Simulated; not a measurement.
`O[SiH](Cl)[SiH2]F` → `O[SiH2]F` + `[SiH]Cl` at 500 K and 1 bar (silylene formation by 1,1-elimination).

Isolated molecules relaxed with PBE0-D4/def2-TZVP; ΔE leaves out vibrations. CCSD(T)/CBS is the MP2 limit (def2-TZVPP, def2-QZVPP) plus CCSD(T) − MP2 in def2-TZVPP, frozen cores. This one scheme is used for every species. One conformer a species, not always the lowest.

```csv
species,CCSD(T)/CBS energy (Eh),H − E (kJ/mol),S (J/(mol·K))
`O[SiH](Cl)[SiH2]F`,-1215.46540,168.6,444.1
`O[SiH2]F`,-465.96250,118.7,315.1
`[SiH]Cl`,-749.43948,39.6,274.0
```

H − E and S are ideal-gas, rigid-rotor, harmonic terms from PBE0-D4/def2-TZVP, for one conformer and one mirror image of each species. 1 Eh = 2625.50 kJ/mol, R = 8.31446 J/(mol·K).

Task: By hand: ΔE, ΔH, ΔS and ΔG.

Result: ΔE = (-465.96250) + (-749.43948) − (-1215.46540) = 0.06342 Eh = 166.5 kJ/mol. Δ(H − E) = 118.7 + 39.6 − 168.6 = -10.3, so ΔH = 156.2 kJ/mol. ΔS = 315.1 + 274.0 − 444.1 = 145.0 J/(mol·K). ΔG = 156.2 − 500 × (145.0)/1000 = 83.7 kJ/mol.

Task: By hand: the equilibrium constant, and the temperature at which ΔG would vanish if ΔH and ΔS stayed fixed.

Result: log₁₀ K = −ΔG/(RT ln 10) = -8.7. ΔG = 0 at ΔH/ΔS = 1077 K.

The number of gas molecules changes by +1, which sets the sign of ΔS. A doubt of 5 kJ/mol in ΔE shifts log₁₀ K by 0.5 here. Other conformers and mirror images would add mixing entropy, several J/(mol·K) or more a flexible species. Modes under 60 cm⁻¹, often nearly free rotors, make the harmonic entropy too high. These are equilibria of isolated gas molecules and say nothing of rates. Largest T1 diagnostic: 0.013 (customary marks: 0.02 for closed shells, 0.045 for open ones).

Wall times of runs on species here (3 to 9 atoms): PBE0-D4/def2-TZVPP single point (3 runs), 0.91 to 3.5 s each on 2 to 4 threads; PBE0-D4/def2-TZVP relaxation (3 runs), 5.5 to 70 s each on 2 to 4 threads; CCSD(T)/def2-QZVPP single point, 16 s on 2 threads; PBE0-D4/def2-TZVP vibrational analysis (3 runs), 11 to 93 s each on 2 to 4 threads. The processor was Intel Xeon Platinum 8488C (where recorded). Some hosts were shared, and the program was a development build.
